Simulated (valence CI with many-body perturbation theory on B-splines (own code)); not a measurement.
# Pa84+: calculated level list

Method: configuration interaction combined with many-body perturbation theory (CI+MBPT): five valence electrons over a frozen Dirac-Fock core [He], radial functions for each j: 11 s, 11 p, 10 d, 8 f, 5 g, 2 h, with the one-electron correlation potential Σ1, the two-electron term Σ2, the three-electron term Σ3, Breit, model QED; selected CI, second order for the rest, scaled by the run's own slope (own B-spline code, finite nucleus).

No measured spectrum was set against this ion. As an estimate, large intervals hold to a few tenths of a per cent, small ones and those within an open d or f shell to about a per cent. Among the levels kept, up to 7300 cm⁻¹ of a level comes from second order outside the variational space, and about a tenth of that is noise between levels of different J, which matters for small intervals.

Levels 1 to 45 of 212, with energies above the lowest level, (2s^2 2p1/2^2 2p3/2) J=3/2. "Leading %" is the weight of the configuration and term that name the level; weights of strongly mixed levels are sums over their largest components and can fall short, so below about 35 % the name and the second component can differ from the true leading terms, or belong to a minority configuration. In the jj column 3d3/2^4 stands for four electrons in 3d with j = 3/2.

```
No.  Configuration  Term    J  E (Ry)  Leading %      g     Second component                      Leading jj
  1        2s2.2p3   2P°  3/2     0.0         49  1.285     28 % 2s2.2p3 2D°      2s^2 2p1/2^2 2p3/2 (100 %)
  2        2s2.2p3   4S°  3/2   274.6         56  1.417     44 % 2s2.2p3 2D°      2s^2 2p1/2 2p3/2^2 (100 %)
  3        2s2.2p3   2D°  5/2   276.1        100  1.139                           2s^2 2p1/2 2p3/2^2 (100 %)
  4        2s2.2p3   2P°  1/2   281.7        100  0.584                           2s^2 2p1/2 2p3/2^2 (100 %)
  5         2s.2p4    4P  5/2   310.6         68  1.414       32 % 2s.2p4 2D      2s 2p1/2^2 2p3/2^2 (100 %)
  6         2s.2p4    2S  1/2   321.2         66  1.942       24 % 2s.2p4 4P      2s 2p1/2^2 2p3/2^2 (100 %)
  7         2s.2p4    2P  3/2   321.3         54  1.150       34 % 2s.2p4 2D      2s 2p1/2^2 2p3/2^2 (100 %)
  8        2s2.2p3   2P°  3/2   557.3         50  1.272     28 % 2s2.2p3 2D°             2s^2 2p3/2^3 (99 %)
  9         2s.2p4    4P  3/2   588.2         87  1.576        9 % 2s.2p4 2D        2s 2p1/2 2p3/2^3 (100 %)
 10         2s.2p4    2D  5/2   591.4         68  1.262       32 % 2s.2p4 4P        2s 2p1/2 2p3/2^3 (100 %)
 11         2s.2p4    2P  1/2   598.6         66  1.313       34 % 2s.2p4 4P        2s 2p1/2 2p3/2^3 (100 %)
 12         2s.2p4    2D  3/2   598.9         57  0.974       42 % 2s.2p4 2P        2s 2p1/2 2p3/2^3 (100 %)
 13            2p5   2P°  3/2   638.6         99  1.279                               2p1/2^2 2p3/2^3 (99 %)
 14         2s.2p4    4P  1/2   875.5         42  1.887       34 % 2s.2p4 2S              2s 2p3/2^4 (100 %)
 15            2p5   2P°  1/2   916.4        100  0.584                                2p1/2 2p3/2^4 (100 %)
 16     2s2.2p2.3s    4P  1/2   971.6         45  1.973   33 % 2s2.2p2.3s 2S         2s^2 2p1/2^2 3s (100 %)
 17     2s2.2p2.3p   2P°  1/2   982.6         47  0.631  38 % 2s2.2p2.3p 4D°      2s^2 2p1/2^2 3p1/2 (100 %)
 18     2s2.2p2.3p   2P°  3/2  1064.8         36  1.311  19 % 2s2.2p2.3p 4D°      2s^2 2p1/2^2 3p3/2 (100 %)
 19     2s2.2p2.3d    2D  3/2  1073.2         44  0.774   32 % 2s2.2p2.3d 4F      2s^2 2p1/2^2 3d3/2 (100 %)
 20     2s2.2p2.3d    2D  5/2  1093.3         37  1.179   18 % 2s2.2p2.3d 4D      2s^2 2p1/2^2 3d5/2 (100 %)
 21     2s2.2p2.3s    4P  3/2  1248.3         88  1.635   10 % 2s2.2p2.3s 2P     2s^2 2p1/2 2p3/2 3s (100 %)
 22     2s2.2p2.3s    2P  1/2  1249.3         67  1.277   33 % 2s2.2p2.3s 4P     2s^2 2p1/2 2p3/2 3s (100 %)
 23     2s2.2p2.3s    2D  5/2  1249.7         66  1.280   34 % 2s2.2p2.3s 4P     2s^2 2p1/2 2p3/2 3s (100 %)
 24     2s2.2p2.3s    2D  3/2  1250.4         64  0.924   35 % 2s2.2p2.3s 2P     2s^2 2p1/2 2p3/2 3s (100 %)
 25     2s2.2p2.3p   4P°  1/2  1259.0         49  1.718  28 % 2s2.2p2.3p 4D°  2s^2 2p1/2 2p3/2 3p1/2 (100 %)
 26     2s2.2p2.3p   4D°  3/2  1259.4         54  1.103  23 % 2s2.2p2.3p 2D°  2s^2 2p1/2 2p3/2 3p1/2 (100 %)
 27     2s2.2p2.3p   2F°  5/2  1260.3         51  1.015  30 % 2s2.2p2.3p 2D°  2s^2 2p1/2 2p3/2 3p1/2 (100 %)
 28     2s2.2p2.3p   2P°  3/2  1265.1         43  1.278  24 % 2s2.2p2.3p 2D°   2s^2 2p1/2 2p3/2 3p1/2 (99 %)
 29      2s.2p3.3s   4P°  5/2  1280.5         49  1.556   24 % 2s.2p3.3s 6S°     2s 2p1/2^2 2p3/2 3s (100 %)
 30      2s.2p3.3s   2P°  3/2  1283.4         36  1.387   22 % 2s.2p3.3s 4S°      2s 2p1/2^2 2p3/2 3s (99 %)
 31      2s.2p3.3s   2P°  1/2  1290.0         44  0.818   29 % 2s.2p3.3s 4D°     2s 2p1/2^2 2p3/2 3s (100 %)
 32      2s.2p3.3s   2P°  3/2  1291.0         40  1.357   20 % 2s.2p3.3s 4S°     2s 2p1/2^2 2p3/2 3s (100 %)
 33      2s.2p3.3p    2D  5/2  1292.3         27  1.291    19 % 2s.2p3.3p 4D  2s 2p1/2^2 2p3/2 3p1/2 (100 %)
 34      2s.2p3.3p    4P  3/2  1292.4         30  1.618    19 % 2s.2p3.3p 6P  2s 2p1/2^2 2p3/2 3p1/2 (100 %)
 35      2s.2p3.3p    2P  1/2  1300.9         37  1.258    19 % 2s.2p3.3p 4P  2s 2p1/2^2 2p3/2 3p1/2 (100 %)
 36      2s.2p3.3p    2D  3/2  1301.0         36  0.948    20 % 2s.2p3.3p 4F  2s 2p1/2^2 2p3/2 3p1/2 (100 %)
 37     2s2.2p2.3p   4D°  5/2  1340.4         51  1.393  35 % 2s2.2p2.3p 4P°  2s^2 2p1/2 2p3/2 3p3/2 (100 %)
 38     2s2.2p2.3p   2P°  1/2  1340.8         37  1.543  30 % 2s2.2p2.3p 4P°  2s^2 2p1/2 2p3/2 3p3/2 (100 %)
 39     2s2.2p2.3p   2D°  3/2  1341.1         53  1.084  18 % 2s2.2p2.3p 2P°  2s^2 2p1/2 2p3/2 3p3/2 (100 %)
 40     2s2.2p2.3p   2F°  7/2  1341.5         66  1.195  34 % 2s2.2p2.3p 4D°  2s^2 2p1/2 2p3/2 3p3/2 (100 %)
 41     2s2.2p2.3p   4S°  3/2  1343.7         35  1.413  28 % 2s2.2p2.3p 2D°  2s^2 2p1/2 2p3/2 3p3/2 (100 %)
 42     2s2.2p2.3p   2D°  5/2  1344.4         68  1.154  15 % 2s2.2p2.3p 2F°  2s^2 2p1/2 2p3/2 3p3/2 (100 %)
 43     2s2.2p2.3p   2P°  1/2  1346.8         88  0.586   8 % 2s2.2p2.3p 4D°  2s^2 2p1/2 2p3/2 3p3/2 (100 %)
 44     2s2.2p2.3d    4F  5/2  1350.3         51  0.936   39 % 2s2.2p2.3d 2F  2s^2 2p1/2 2p3/2 3d3/2 (100 %)
 45     2s2.2p2.3d    4F  3/2  1350.3         43  0.912   25 % 2s2.2p2.3d 2P  2s^2 2p1/2 2p3/2 3d3/2 (100 %)
```

The ionisation energy to 2s2.2p2 3P_0 of the next ion comes out as 25970 eV (NIST: 25970 ± 200 eV (theoretical)). All 212 levels together are meant to be complete up to 1691.3 Ry.

Cost: the calculation behind this took 2.3 min on one thread of Arm Neoverse V1. The host was shared, so the time is rough.
